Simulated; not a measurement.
Reactions of `C[Si](F)(F)[GeH3]`.

Isolated molecules relaxed with PBE0-D4/def2-TZVP; ΔE leaves out vibrations. CBS: MP2 limit from def2 TZ/QZ plus the TZ coupled-cluster correction, frozen cores. This one scheme is used for every species. Functionals use def2-TZVPP. def2 core potentials past Kr. For Ge, In outer-core shells are correlated without core-valence functions, which leaves a few kJ/mol of doubt a bond. Scalar relativity is left out up to krypton. Each species was taken in one conformer, which may not be the lowest.

```csv
reaction,CCSD(T)/CBS(def2) (eV)
`C[Si](F)(F)[GeH3]` + `C[N](C)[InH2]` → `C[N]([GeH3])[InH2]` + `C[Si](C)(F)F`,?
`C[Si](F)(F)[GeH3]` + `OC(O)=S` → `OC(=S)[O][GeH3]` + `C[SiH](F)F`,?
`C[Si](F)(F)[GeH3]` + `C[SiH2]N` → `C[SiH2][NH][GeH3]` + `C[SiH](F)F`,?
`C[Si](F)(F)[GeH3]` + `[F][GeH]([F])[Cl]` → `[F][GeH]([Cl])[GeH3]` + `C[Si](F)(F)F`,-1.31
`C[Si](F)(F)[GeH3]` + `N[SiH2]OCO` → `N[SiH2][O][GeH3]` + `C[Si](F)(F)CO`,-0.70
`C[Si](F)(F)[GeH3]` + `[OH][AlH2]` → `C[Si](F)(F)[O][AlH2]` + GeH₄,-1.50
`C[Si](F)(F)[GeH3]` + `CCO` → `CCO[Si](C)(F)F` + GeH₄,-1.27
`C[Si](F)(F)[GeH3]` + `O[SiH](F)F` → `F[SiH](F)[O][GeH3]` + `C[SiH](F)F`,-0.36
`C[Si](F)(F)[GeH3]` + `NC=O` → `O=C[NH][GeH3]` + `C[SiH](F)F`,-0.13
`C[Si](F)(F)[GeH3]` + `ClB1O[SiH2]1` → `C[Si](F)(F)Cl` + `[GeH3][B]1O[SiH2]1`,-0.26
```

(1) Fill in the missing values. (An estimate is asked.)

Largest T1 diagnostic: 0.017, for `C[N](C)[InH2]`.

## Answers

(1) The calculation gave: `C[Si](F)(F)[GeH3]` + `C[N](C)[InH2]` → `C[N]([GeH3])[InH2]` + `C[Si](C)(F)F`: -0.92 eV; `C[Si](F)(F)[GeH3]` + `OC(O)=S` → `OC(=S)[O][GeH3]` + `C[SiH](F)F`: -0.29 eV; `C[Si](F)(F)[GeH3]` + `C[SiH2]N` → `C[SiH2][NH][GeH3]` + `C[SiH](F)F`: -0.07 eV.

Wall times of runs on species here (5 to 15 atoms): PBE0-D4/def2-TZVPP single point (27 runs), 0.3 to 6.5 s each on 2 to 4 threads, plus one NVIDIA H100 GPU for 2 of the runs; PBE0-D4/def2-TZVP vibrational analysis (20 runs), 7 s to 3.6 min each on 2 to 4 threads, plus one NVIDIA H100 GPU for one of the runs. They ran on various AMD EPYC, Arm Neoverse and Intel Xeon processors (where recorded). Some hosts and some GPUs were shared, so the times are rough. The program was a development build.
